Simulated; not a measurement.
Fr71+, 16 electrons, occupied as [Ne] 3s2 3p4. All-electron calculation, non-relativistic Kohn-Sham, LB94 model potential, spin-polarised, spherical densities, point nucleus; open shells are filled with parallel spins first (spin-orbit coupling, left out, can overturn this in heavy ions); relativity is left out, which matters for an element this heavy. Program: a radial shooting solver on a logarithmic mesh with Libxc functionals.

Normalised radial functions P(r) = r R(r), r in bohr:

r          2p up    3s up
0.001717  0.0363   0.4151
0.002365  0.0670   0.5387
0.003283  0.1241   0.6861
0.004557  0.2263   0.8417
0.006326  0.4040   0.9754
0.008711  0.6914   1.0312
0.01209   1.1521   0.9283
0.01679   1.8162   0.5645
0.02312   2.6309  -0.0940
0.03209   3.4703  -0.9705
0.04455   3.9706  -1.6418
0.06185   3.7381  -1.4445
0.08517   2.7222  -0.0401
0.1182    1.3663   1.9450
0.1641    0.4143   2.8287
0.226     0.0663   1.9644
0.3138    0.0039   0.6449
0.4356    0.0001   0.0834

2p up: eigenvalue -20745 eV, 0 radial nodes, <r> = 0.0607 bohr, 90 % of the charge inside 0.0976 bohr. 3s up: eigenvalue -8774.5 eV, 2 radial nodes at r = 0.0222, 0.0857 bohr, <r> = 0.169 bohr, 90 % of the charge inside 0.244 bohr.

Time and hardware: the run behind this took 0.15 s on one thread (processor not recorded).
